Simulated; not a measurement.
# Reading a saddle point

A first-order saddle point of Si2NH8ClOF2, closed shell, PBE0-D4/def2-TZVP, with one imaginary mode of 1285i cm⁻¹:

Si1  (-1.008, -0.127, -0.671)
Si2  (-0.164, -0.088, 1.826)
F3  (-2.204, 0.478, 0.248)
F4  (-0.916, 1.099, -1.705)
Cl5  (-2.127, -1.701, -1.421)
H6  (1.405, 0.446, -0.811)
N7  (0.631, -0.773, -1.149)
H8  (0.608, 0.908, 0.489)
O9  (1.579, 1.332, -0.214)
H10  (1.177, -0.431, 2.383)
H11  (-0.887, -1.395, 1.722)
H12  (-0.899, 0.809, 2.745)
H13  (0.929, -1.571, -0.598)
H14  (0.610, -1.077, -2.119)
H15  (1.267, 2.091, -0.723)
(Å)

Basis: def2-TZVPP and def2-QZVPP; cores frozen in the correlated methods. Extrapolation: Hartree–Fock as exp(−7.88 √X), correlation as X^−2.97.

(1) Which contacts change along the imaginary mode, and what lies on either side? (Judge from chemistry; the calculation decides.)

(2) Which side is lower, and how far does the saddle lie above each? (To be estimated.)

No T1 diagnostic of these runs exceeds 0.013.

Answers

(1) Computed: The step is Si₂H₃ClF₂ ([F][Si]([F])([SiH3])[Cl]) + H₂O + NH₃ → SiNH₂ClF₂ ([NH2][Si]([F])([F])[Cl]) + SiH₄ + H₂O, with the molecules in contact on both sides. Shortening one way: Si1–N7, Si2–H8, H6–O9; lengthening the same way: Si1–Si2, H6–N7, H8–O9.
```tsv
pair	one side (Å)	saddle (Å)	other side (Å)
Si1–N7	2.10	1.83	1.69
Si2–H8	3.73	1.84	1.48
H6–O9	1.97	1.08	0.97
Si1–Si2	2.35	2.64	4.42
H6–N7	1.02	1.48	2.16
H8–O9	0.96	1.27	2.98
```

(2) By the calculation: The side with Si1–N7, Si2–H8, H6–O9 short is lower by 12.57 kcal/mol; the saddle lies 67.80 kcal/mol above it and 55.23 kcal/mol above the other (CCSD(T) at an estimated basis limit (MP2 extrapolated from triple and quadruple zeta, plus CCSD(T) − MP2 in triple zeta); electronic energies).

Labels in which every atom is bracketed show which atoms are joined, not bond orders.

For scale, one of the runs: CCSD(T)/def2-TZVPP, 362 basis functions, launched by `dft run in.yaml --threads 4 --pin off --events-out ev --progress --plain --max-ram 46080MiB --backend cuda --devices 0, --max-vram 37GiB`. Time: 11 s of wall clock on 4 CPU threads of an AMD EPYC 7R13 and a share of one NVIDIA H100; the host was shared. Peak host memory: 0.9 GiB.
